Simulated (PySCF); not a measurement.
Compound: C4H7BN2O2Se.
Z-matrix (Å and degrees, PBE0-D3(BJ)/def2-SVP geometry), rows numbered from 1:
```
C 
O   1  1.4059
B   2  1.3573  1  121.69
O   3  1.3507  2  119.18  1    -0.18
C   4  1.4061  3  126.21  2  -178.60
C   3  1.5802  2  114.87  1   179.87
C   6  1.4513  3  122.68  2    -0.81
N   7  1.3023  6  117.53  3  -179.86
Se  8  1.7985  7  106.93  6    -0.05
N   6  1.3152  3  122.65  2   179.32
H   1  1.1025  2  110.80  3   -81.85
H   1  1.0992  2  108.31  3   159.26
H   1  1.1009  2  111.75  3    38.71
H   5  1.0995  4  107.70  3   177.99
H   5  1.1004  4  111.49  3   -62.29
H   5  1.1001  4  111.64  3    58.06
H   7  1.0945  6  122.58  3     0.09
```

Method: PySCF, PBE0-D3(BJ)/def2-SVP geometry optimisation, gas phase.

Take the most abundant isotopes and a rigid rotor. The values belong to one conformer with, in the numbering `[CH3:1][O:2][B:3]([O:4][CH3:5])[c:6]1[cH:7][n:8][se:9][n:10]1`, C1–O2–B3–O4 0°, O2–B3–O4–C5 -179°, O2–B3–C6–C7 -1°.

(1) What are A, B and C (GHz)?

(2) Classify the top.

(3) Is it planar, by Δ = Ic − Ia − Ib?

(4) Give the other two planar moments, Paa and Pbb, and the rms extents of the mass along the axes.

(5) Give the coordinates in the principal-axis frame, origin at the centre of mass.

(6) Predict some low-J microwave lines.

Results:

(1) Ia = 242.98, Ib = 987.83, Ic = 1224.42 u·Å²; 505379 MHz·u·Å²/I gives 2080, 511.6 and 412.7 MHz, that is A = 2.0799, B = 0.5116, C = 0.4127 GHz.

(2) An asymmetric top: κ = (2 × 511.6 − 2080 − 412.7)/(2080 − 412.7) = -0.88.

(3) Not planar: Δ = Ic − Ia − Ib = -6.38 u·Å². For a rigid frame Δ = −2 Σ m c², so Σ m c² = 3.19 u·Å² lies off the ab plane: 3.19 from hydrogen and 0.01 from heavier atoms. The atom farthest from that plane is 1.02 Å away.

(4) Paa = Σ m a² = (Ib + Ic − Ia)/2 = 984.64 and Pbb = Σ m b² = (Ia + Ic − Ib)/2 = 239.79 u·Å². With the mass M = 205.98 u, the rms extents √(P/M) along a, b and c are 2.19, 1.08, 0.12 Å.

(5) The sense of each axis is arbitrary; atoms in the order of the calculation.
```
atom  mass (u)   a (Å)   b (Å)   c (Å)
  C1    12.000  -4.052  -1.197  -0.005
  O2    15.995  -2.646  -1.186  -0.008
  B3    11.009  -1.942  -0.026   0.003
  O4    15.995  -2.608   1.149   0.013
  C5    12.000  -2.031   2.431  -0.003
  C6    12.000  -0.371  -0.202   0.001
  C7    12.000   0.271  -1.503   0.006
  N8    14.003   1.573  -1.531   0.006
 Se9    79.917   2.134   0.177  -0.001
 N10    14.003   0.457   0.820  -0.003
 H11     1.008  -4.442  -1.064   1.018
 H12     1.008  -4.391  -2.171  -0.384
 H13     1.008  -4.467  -0.395  -0.635
 H14     1.008  -2.849   3.166  -0.026
 H15     1.008  -1.413   2.606   0.890
 H16     1.008  -1.389   2.576  -0.885
 H17     1.008  -0.294  -2.440   0.010
```

(6) The dipole components are |μa| = 1.43 D, |μb| = 1.21 D, |μc| = 0.01 D. The squared components, which scale the intensities, stand as 1.00 : 0.72 : 0.00 (a : b : c). Some lines, for components of 0.1 D or more:

| type | branch | J(Ka,Kc) | MHz | lower level (cm⁻¹) |
| --- | --- | --- | --- | --- |
| a | Q | 3(1,2) ← 3(1,3) | 593 | 0.229 |
| a | R | 1(0,1) ← 0(0,0) | 924 | 0.000 |
| b | R | 3(0,3) ← 2(1,2) | 1281 | 0.142 |
| b | Q | 1(1,0) ← 1(0,1) | 1667 | 0.031 |
| a | R | 2(1,2) ← 1(1,1) | 1750 | 0.083 |
| b | Q | 2(1,1) ← 2(0,2) | 1771 | 0.092 |
| a | R | 2(0,2) ← 1(0,1) | 1844 | 0.031 |
| b | Q | 3(1,2) ← 3(0,3) | 1934 | 0.184 |
| a | R | 2(1,1) ← 1(1,0) | 1948 | 0.086 |
| b | R | 1(1,1) ← 0(0,0) | 2493 | 0.000 |
| a | R | 3(1,3) ← 2(1,2) | 2622 | 0.142 |
| a | R | 3(0,3) ← 2(0,2) | 2755 | 0.092 |
| a | R | 3(2,2) ← 2(2,1) | 2773 | 0.308 |
| a | R | 3(2,1) ← 2(2,0) | 2791 | 0.309 |
| a | R | 3(1,2) ← 2(1,1) | 2918 | 0.151 |
| b | R | 2(1,2) ← 1(0,1) | 3318 | 0.031 |
| b | Q | 3(2,1) ← 3(1,2) | 4582 | 0.249 |
| b | Q | 2(2,0) ← 2(1,1) | 4710 | 0.151 |
| b | Q | 2(2,1) ← 2(1,2) | 5002 | 0.142 |
| b | Q | 3(2,2) ← 3(1,3) | 5153 | 0.229 |
| b | R | 2(2,1) ← 1(1,0) | 6653 | 0.086 |
| b | R | 2(2,0) ← 1(1,1) | 6756 | 0.083 |
| b | R | 3(2,2) ← 2(1,1) | 7478 | 0.151 |
| b | R | 3(2,1) ← 2(1,2) | 7797 | 0.142 |
| b | Q | 3(3,0) ← 3(2,1) | 8069 | 0.402 |
| b | Q | 3(3,1) ← 3(2,2) | 8092 | 0.401 |
| b | R | 3(3,1) ← 2(2,0) | 10860 | 0.309 |
| b | R | 3(3,0) ← 2(2,1) | 10865 | 0.308 |

No PBE0-D3(BJ)/def2-SVP frequencies stand behind this structure, so it isn't proved a minimum. These are rigid-rotor constants of the computed structure; measured ground-state constants (B0) also hold zero-point vibration. A rigid rotor knows nothing of internal rotation, which can split or shift real lines. Quadrupole hyperfine structure (11B, 14N) is left out.

Cost: the PBE0-D3(BJ)/def2-SVP geometry optimisation behind this (17 atoms in its input) needed 5.4 min of wall time on one thread (processor not recorded).
